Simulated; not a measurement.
Reactions of C$_{3}$H$_{10}$OSi (`CCO[SiH2]C`).

Gas-phase electronic energies from the program, PBE0-D4/def2-TZVP geometries. CCSD(T)/CBS adds triple-zeta CCSD(T) − MP2 to the extrapolated MP2 energy (def2 sets, frozen cores). This one scheme is used for every species. Functionals use def2-TZVPP. B3LYP here is the variant with VWN-RPA as its local correlation; programs differ in this. No spin–orbit coupling; open shells (•) take unrestricted orbitals. def2 core potentials past Kr. For Mo outer-core shells are correlated without core-valence functions, which leaves a few kJ/mol of doubt a bond. Each species was taken in one conformer, which may not be the lowest.

```tsv
reaction	CCSD(T)/CBS(def2) (kJ/mol)
`CCO[SiH2]C` → `C[SiH3]` + `CC=O`	178
`CCO[SiH2]C` + `N[SiH](O)O` → `C[SiH2]N[SiH](O)O` + `CCO`	?
`CCO[SiH2]C` → `CC[O]`• + `C[SiH2]`•	504
`CCO[SiH2]C` + H₂ → `CO[SiH2]C` + CH₄	-54
`CCO[SiH2]C` → `CC(C)O[SiH3]`	32
`CCO[SiH2]C` + CH₃OH → `CCO[SiH2]OC` + CH₄	?
`CCO[SiH2]C` → `CCO` + `C[SiH]`	?
`CCO[SiH2]C` → `CO[SiH2]C` + `[CH2]` (triplet)	449
`CCO[SiH2]C` + NH₃ → `CCO[SiH2]N` + CH₄	-68
`CCO[SiH2]C` + `[O]=[Mo](=[O])([OH])[F]` → `C[O][Mo](=[O])(=[O])[F]` + `CCO[SiH3]`	90
```

(1) Fill in the missing values. (Estimate.)

Largest T1 diagnostic: 0.025, for `[O]=[Mo](=[O])([OH])[F]`.

Results:

(1) The program gave: `CCO[SiH2]C` + `N[SiH](O)O` → `C[SiH2]N[SiH](O)O` + `CCO`: +35.4 kJ/mol; `CCO[SiH2]C` + CH₃OH → `CCO[SiH2]OC` + CH₄: -115.9 kJ/mol; `CCO[SiH2]C` → `CCO` + `C[SiH]`: +329.4 kJ/mol.

Wall times of runs on species here (2 to 16 atoms): PBE0-D4/def2-TZVPP single point (21 runs), 0.05 to 13 s each on 2 to 4 threads, plus one NVIDIA H100 GPU for 3 of the runs; PBE0-D4/def2-TZVP vibrational analysis (18 runs), 0.15 s to 4.1 min each on 2 to 4 threads, plus one NVIDIA H100 GPU for one of the runs. They ran on various AMD EPYC and Arm Neoverse processors (where recorded). Some hosts and some GPUs were shared with other jobs. The program was a development build.
